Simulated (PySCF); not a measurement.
C5H8FO2 (doublet state).
Geometry (GFN2-xTB, Å), atoms numbered from 1 in this order:
```xyz
16
C5H8FO2 angstrom
C      2.8266   -0.5043   -0.6481
C      1.6340    0.3594   -0.5274
O      0.4116   -0.2922   -0.5383
C     -0.6771    0.4682   -0.1910
O     -0.7732    0.7618    1.2083
C     -2.0522    0.1330    1.3215
C     -1.9780   -0.3404   -0.1313
F     -2.9818    0.0939   -0.9456
H      3.6591    0.0663   -1.0552
H      2.6041   -1.3445   -1.3017
H      3.1426   -0.9096    0.3215
H      1.6700    1.3145   -0.0314
H     -0.7373    1.3940   -0.7859
H     -2.0656   -0.6439    2.0870
H     -2.8443    0.8643    1.5006
H     -1.8461   -1.4114   -0.2943
```

The hyperfine couplings belong to this conformer and change with its torsions.

As a line formula: `O1C[C@@H](F)[C@@H]1O[CH]C` [radical].

The calculation used UKS B3LYP, pcH-1 on C F H O, non-relativistic, mean-field spin-orbit, GIAO in PySCF 2.14.0. Geometry: GFN2-xTB, one conformer, isolated molecule. A GFN2-xTB geometry isn't a minimum of the functional, and hyperfine couplings can be far from their values at a DFT geometry. The SCF solution wasn't tested for stability.

Principal values of hyperfine tensors in MHz (contact and dipolar terms together), for some of the nuclei:

```
atom  isotope      A1      A2      A3
  C2      13C   69.12   70.83  305.94
 H11       1H  133.44  135.37  145.87
 H12       1H  -75.71  -40.74   -1.77
 H10       1H   21.87   22.42   36.40
  C1      13C  -25.23  -24.32  -19.96
  O3      17O  -70.76    5.17    7.70
 H13       1H    2.92    3.70   14.87
  C4      13C   -5.52   -4.47   -1.97
```

Q: Split each tensor into its isotropic and traceless parts, and turn a_iso into mT with g = 2.0031.

A: a_iso = (A1 + A2 + A3)/3, Ti = Ai − a_iso; 1 mT corresponds to 28.036 MHz.

```csv
atom,a_iso (MHz),a_iso (mT),T1,T2,T3
C2,148.63,5.301,-79.51,-77.80,157.31
H11,138.22,4.930,-4.79,-2.86,7.64
H12,-39.41,-1.406,-36.30,-1.33,37.63
H10,26.90,0.959,-5.03,-4.48,9.50
C1,-23.17,-0.827,-2.06,-1.15,3.21
O3,-19.30,-0.688,-51.46,24.47,26.99
H13,7.16,0.255,-4.24,-3.47,7.71
C4,-3.99,-0.142,-1.53,-0.48,2.01
```

Q: What spin density at the nucleus of C1 lies behind its contact coupling (g_N = 1.40482)?

A: a_FC = 800.24 MHz bohr³ × g_N × ρ(0)/(2S). With a_FC = -23.17 MHz and 2S = 1, ρ(0) = -0.02061 bohr⁻³.

Q: H9 (1H, g_N = 5.58569) isn't in the table. Its spin density at the nucleus is 0.007734 bohr⁻³. What is its contact coupling?

A: By the same relation, a_FC = 34.6 MHz. Its full tensor has the principal values 29.18, 29.84, 44.69 MHz.

Q: Which nucleus of the table has the largest anisotropic coupling, and what is its form?

A: C2: -79.5, -77.8, 157.3 MHz, axial, in the ratio −1:−1:+2, the form that spin in one p orbital centred on that nucleus gives.

Q: What first-order splitting does H12 cause when the field lies along A1, A2 or A3 of its tensor (g taken as isotropic, no quadrupole term)?

A: 2 lines (I = 1/2), spaced by |A_i|/(g × 13.996): 2.70, 1.45, 0.06 mT along the axes of A1, A2 and A3.

Timing: the PySCF run behind this (16 atoms in its input) needed 78 s of wall time on one thread of Arm Neoverse V1, with a peak memory of 1 GiB. The host was shared with other jobs, which can slow a run.
